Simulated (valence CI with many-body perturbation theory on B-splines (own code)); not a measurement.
**At LXXI: electric-dipole lines**

Method: valence CI with perturbative core correlation (CI+MBPT): five valence electrons over a frozen Dirac-Fock core [Ne], a basis of 9 s, 9 p, 8 d, 6 f, 3 g, 1 h functions for each j, with the one-electron correlation potential Σ1 (screened to all orders), the two-electron term Σ2, the three-electron term Σ3, Breit, model QED; selected single and double excitations, second order for the rest (own B-spline code, finite nucleus).

The last digits are not significant, and no measured levels were compared; by estimate large intervals hold to a few tenths of a per cent, small ones and those within an open d or f shell to about a per cent. Among the levels kept, up to 610 cm⁻¹ of a level comes from second order outside the variational space, and about a tenth of that is noise between levels of different J, which matters for small intervals.

Lines 151 to 200 of 217 in falling wavelength, among levels below 107.97 Ry, chosen from the strongest by gf and those to the six lowest levels. Wavelengths and rates use the calculated energies. Electric multipoles are in the length gauge, E1 and E2 with the static RPA response of the core. Weak lines are less certain than strong ones. Lines between different terms over intervals too small for the method are left out, as are lines whose strength nearly cancels. The highest levels of a list are the least certain.

Levels are named by their leading jj configuration (3d3/2^4 stands for four electrons in 3d with j = 3/2), which in mixed levels can hold well under half, so a name can repeat and another be missing. Letters in brackets count levels of one name in rising energy.

```
λ vac (Å)                               Upper                               Lower   A (s⁻¹)  S (a.u.) with core polarisation  S without
    26.22  (3s 3p1/2^2 3p3/2 3d5/2) J=7/2 [b]          (3s 3p1/2^2 3p3/2^2) J=5/2  3.04e+11                         2.17e-02   2.19e-02
    25.82      (3s^2 3p1/2 3d3/2 3d5/2) J=3/2          (3s 3p1/2^2 3p3/2^2) J=3/2  3.87e+10                         1.32e-03   1.33e-03
    25.79  (3s^2 3p1/2 3p3/2 3d5/2) J=3/2 [b]          (3s^2 3p1/2 3p3/2^2) J=3/2  9.55e+06                         3.24e-07   3.23e-07
    25.58      (3s^2 3p1/2 3p3/2 3d5/2) J=1/2          (3s^2 3p1/2 3p3/2^2) J=3/2  9.90e+10                         1.64e-03   1.65e-03
    25.36  (3s 3p1/2^2 3p3/2 3d5/2) J=5/2 [b]          (3s 3p1/2^2 3p3/2^2) J=5/2  3.82e+10                         1.84e-03   1.86e-03
    25.19  (3s 3p1/2^2 3p3/2 3d5/2) J=3/2 [b]          (3s 3p1/2^2 3p3/2^2) J=5/2  3.50e+10                         1.10e-03   1.12e-03
    24.98  (3s^2 3p1/2 3d3/2 3d5/2) J=7/2 [b]      (3s^2 3p1/2 3p3/2 3d3/2) J=7/2  1.24e+10                         7.62e-04   7.72e-04
    24.27  (3s^2 3p1/2 3d3/2 3d5/2) J=7/2 [b]  (3s^2 3p1/2 3p3/2 3d3/2) J=5/2 [a]  2.24e+10                         1.27e-03   1.28e-03
    17.11  (3s 3p1/2^2 3p3/2 3d3/2) J=5/2 [a]          (3s^2 3p1/2^2 3d5/2) J=5/2  4.58e+08                         6.79e-06   6.86e-06
    17.06  (3s 3p1/2^2 3p3/2 3d3/2) J=3/2 [a]          (3s^2 3p1/2^2 3d5/2) J=5/2  2.02e+08                         1.98e-06   2.01e-06
    16.80      (3s 3p1/2^2 3p3/2 3d3/2) J=7/2          (3s^2 3p1/2^2 3d5/2) J=5/2  3.36e+10                         6.29e-04   6.37e-04
    16.71          (3s 3p1/2^2 3d3/2^2) J=3/2          (3s^2 3p1/2 3p3/2^2) J=1/2  4.33e+07                         3.98e-07   4.03e-07
    16.35  (3s 3p1/2^2 3p3/2 3d3/2) J=3/2 [b]          (3s^2 3p1/2^2 3d5/2) J=5/2  6.28e+09                         5.42e-05   5.49e-05
    16.30          (3s 3p1/2^2 3d3/2^2) J=3/2          (3s^2 3p1/2 3p3/2^2) J=5/2  7.73e+07                         6.60e-07   6.69e-07
    16.14  (3s 3p1/2^2 3p3/2 3d3/2) J=5/2 [b]          (3s^2 3p1/2^2 3d5/2) J=5/2  9.45e+09                         1.18e-04   1.19e-04
    16.04          (3s 3p1/2^2 3d3/2^2) J=5/2          (3s^2 3p1/2 3p3/2^2) J=5/2  5.98e+03                         7.31e-11   7.08e-11
    16.01          (3s 3p1/2^2 3d3/2^2) J=3/2          (3s^2 3p1/2 3p3/2^2) J=3/2  2.92e+05                         2.37e-09   2.41e-09
    15.76          (3s 3p1/2^2 3d3/2^2) J=5/2          (3s^2 3p1/2 3p3/2^2) J=3/2  1.84e+08                         2.14e-06   2.16e-06
    15.49          (3s^2 3p1/2 3d3/2^2) J=5/2          (3s^2 3p1/2^2 3d5/2) J=5/2  1.49e+09                         1.64e-05   1.66e-05
    14.49          (3s^2 3p1/2 3d3/2^2) J=3/2          (3s^2 3p1/2^2 3d5/2) J=5/2  1.31e+10                         7.87e-05   7.98e-05
    13.84  (3s 3p1/2^2 3p3/2 3d3/2) J=5/2 [a]          (3s^2 3p1/2^2 3d3/2) J=3/2  1.65e+10                         1.30e-04   1.32e-04
    13.81  (3s 3p1/2^2 3p3/2 3d3/2) J=3/2 [a]          (3s^2 3p1/2^2 3d3/2) J=3/2  1.70e+11                         8.83e-04   8.94e-04
    13.78  (3s 3p1/2^2 3p3/2 3d5/2) J=5/2 [a]          (3s^2 3p1/2^2 3d5/2) J=5/2  6.49e+11                         5.03e-03   5.09e-03
    13.78          (3s 3p1/2^2 3p3/2^2) J=5/2          (3s^2 3p1/2^2 3p3/2) J=3/2  1.04e+12                         8.07e-03   8.17e-03
    13.76  (3s 3p1/2^2 3p3/2 3d3/2) J=1/2 [a]          (3s^2 3p1/2^2 3d3/2) J=3/2  1.81e+10                         4.66e-05   4.72e-05
    13.66  (3s 3p1/2^2 3p3/2 3d5/2) J=7/2 [a]          (3s^2 3p1/2^2 3d5/2) J=5/2  1.20e+11                         1.21e-03   1.22e-03
    13.59  (3s 3p1/2^2 3p3/2 3d5/2) J=3/2 [a]          (3s^2 3p1/2^2 3d5/2) J=5/2  4.66e+11                         2.31e-03   2.34e-03
    13.38  (3s 3p1/2^2 3p3/2 3d5/2) J=7/2 [b]          (3s^2 3p1/2^2 3d5/2) J=5/2  3.11e+12                         2.94e-02   2.97e-02
    13.34  (3s 3p1/2^2 3p3/2 3d3/2) J=3/2 [b]          (3s^2 3p1/2^2 3d3/2) J=3/2  1.77e+12                         8.28e-03   8.38e-03
    13.30          (3s 3p1/2^2 3p3/2^2) J=3/2          (3s^2 3p1/2^2 3p3/2) J=3/2  2.16e+12                         1.00e-02   1.02e-02
    13.23          (3s 3p1/2^2 3p3/2^2) J=1/2          (3s^2 3p1/2^2 3p3/2) J=3/2  1.95e+12                         4.47e-03   4.52e-03
    13.20  (3s 3p1/2^2 3p3/2 3d3/2) J=5/2 [b]          (3s^2 3p1/2^2 3d3/2) J=3/2  2.62e+12                         1.78e-02   1.81e-02
    13.15  (3s 3p1/2^2 3p3/2 3d5/2) J=5/2 [b]          (3s^2 3p1/2^2 3d5/2) J=5/2  1.19e+12                         8.03e-03   8.13e-03
    13.10  (3s 3p1/2^2 3p3/2 3d5/2) J=3/2 [b]          (3s^2 3p1/2^2 3d5/2) J=5/2  2.30e+12                         1.02e-02   1.03e-02
    13.10  (3s 3p1/2^2 3p3/2 3d3/2) J=1/2 [b]          (3s^2 3p1/2^2 3d3/2) J=3/2  3.95e+12                         8.77e-03   8.87e-03
    13.06                (3s^2 3p3/2^3) J=3/2          (3s^2 3p1/2^2 3d5/2) J=5/2  2.11e+09                         9.25e-06   9.36e-06
    13.03  (3s^2 3p1/2 3p3/2 3d3/2) J=5/2 [a]          (3s^2 3p1/2^2 3p3/2) J=3/2  1.91e+09                         1.25e-05   1.27e-05
    12.99  (3s^2 3p1/2 3d3/2 3d5/2) J=7/2 [a]          (3s^2 3p1/2^2 3d5/2) J=5/2  2.05e+11                         1.78e-03   1.80e-03
    12.97  (3s^2 3p1/2 3p3/2 3d3/2) J=1/2 [a]          (3s^2 3p1/2^2 3p3/2) J=3/2  5.14e+07                         1.11e-07   1.15e-07
    12.96  (3s^2 3p1/2 3p3/2 3d3/2) J=3/2 [a]          (3s^2 3p1/2^2 3p3/2) J=3/2  9.84e+11                         4.23e-03   4.28e-03
    12.92  (3s^2 3p1/2 3d3/2 3d5/2) J=5/2 [a]          (3s^2 3p1/2^2 3d5/2) J=5/2  5.05e+11                         3.23e-03   3.27e-03
    12.83      (3s^2 3p1/2 3d3/2 3d5/2) J=3/2          (3s^2 3p1/2^2 3d5/2) J=5/2  8.41e+10                         3.50e-04   3.55e-04
    12.76          (3s^2 3p1/2 3d3/2^2) J=5/2          (3s^2 3p1/2^2 3d3/2) J=3/2  8.24e+12                         5.07e-02   5.14e-02
    12.37  (3s^2 3p1/2 3p3/2 3d3/2) J=5/2 [b]          (3s^2 3p1/2^2 3p3/2) J=3/2  9.77e+12                         5.48e-02   5.55e-02
    12.24  (3s^2 3p1/2 3d3/2 3d5/2) J=5/2 [b]          (3s^2 3p1/2^2 3d5/2) J=5/2  1.61e+13                         8.75e-02   8.87e-02
    12.20  (3s^2 3p1/2 3d3/2 3d5/2) J=7/2 [b]          (3s^2 3p1/2^2 3d5/2) J=5/2  1.30e+13                         9.33e-02   9.45e-02
    12.19  (3s^2 3p1/2 3p3/2 3d3/2) J=1/2 [b]          (3s^2 3p1/2^2 3p3/2) J=3/2  1.38e+13                         2.47e-02   2.50e-02
    12.16  (3s^2 3p1/2 3p3/2 3d3/2) J=3/2 [b]          (3s^2 3p1/2^2 3p3/2) J=3/2  2.04e+13                         7.24e-02   7.33e-02
    12.13          (3s^2 3p1/2 3d3/2^2) J=1/2          (3s^2 3p1/2^2 3d3/2) J=3/2  1.30e+13                         2.30e-02   2.33e-02
    12.08          (3s^2 3p1/2 3d3/2^2) J=3/2          (3s^2 3p1/2^2 3d3/2) J=3/2  2.07e+13                         7.18e-02   7.28e-02
```

The calculation behind this took 3 min on one thread of Arm Neoverse V2. The host was shared with other jobs, which can slow a run.
